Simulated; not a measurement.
Reactions of AlBFH3O2 (`B[O][Al]([OH])[F]`).

Program: an electronic-structure code. Geometries: PBE0-D4/def2-TZVP. ΔE: electronic, gas phase. CCSD(T)/CBS is the MP2 limit (def2-TZVPP, def2-QZVPP) plus CCSD(T) − MP2 in def2-TZVPP, frozen cores. This one scheme is used for every species. DFT in def2-TZVPP. One conformer a species, not always the lowest.

```json
{"reaction": "`B[O][Al]([OH])[F]` + `CO[SiH3]` → `[OH][Al]([F])[O][SiH3]` + `BOC`", "CCSD(T)/CBS(def2) (kJ/mol)": "-34"}
{"reaction": "`B[O][Al]([OH])[F]` + `[BH2][AlH][OH]` → `B[O][AlH][BH2]` + `[OH][Al]([OH])[F]`", "CCSD(T)/CBS(def2) (kJ/mol)": "-3"}
{"reaction": "`B[O][Al]([OH])[F]` + `C[Si](C)(F)S` → `[CH3][Al]([OH])[F]` + `BO[Si](C)(F)S`", "CCSD(T)/CBS(def2) (kJ/mol)": "?"}
{"reaction": "`B[O][Al]([OH])[F]` + `OCO` → `BOCO` + `[OH][Al]([OH])[F]`", "CCSD(T)/CBS(def2) (kJ/mol)": "-1"}
{"reaction": "`B[O][Al]([OH])[F]` + CH₃NH₂ → `C[NH][Al]([OH])[F]` + `BO`", "CCSD(T)/CBS(def2) (kJ/mol)": "39"}
{"reaction": "`B[O][Al]([OH])[F]` + `[AlH2][SH]` → `B[S][AlH2]` + `[OH][Al]([OH])[F]`", "CCSD(T)/CBS(def2) (kJ/mol)": "56"}
{"reaction": "`B[O][Al]([OH])[F]` + `CCl` → `[OH][Al]([F])[Cl]` + `BOC`", "CCSD(T)/CBS(def2) (kJ/mol)": "?"}
```

**Question.** Fill in the missing values. (Estimate.)

**Answer.** Computed: `B[O][Al]([OH])[F]` + `C[Si](C)(F)S` → `[CH3][Al]([OH])[F]` + `BO[Si](C)(F)S`: +20.1 kJ/mol; `B[O][Al]([OH])[F]` + `CCl` → `[OH][Al]([F])[Cl]` + `BOC`: -5.0 kJ/mol.

Largest T1 diagnostic: 0.014, for `BO`.

Wall-clock times of runs on species here (5 to 12 atoms): PBE0-D4/def2-TZVPP single point (19 runs), 0.65 to 3.8 s each on 2 to 4 threads, plus one NVIDIA H100 GPU for one of the runs; PBE0-D4/def2-TZVP vibrational analysis (16 runs), 13 s to 3 min each on 2 to 4 threads. They ran on various AMD EPYC, Arm Neoverse and Intel Xeon processors (where recorded). Some hosts and some GPUs were shared with other jobs. The program was a development build.
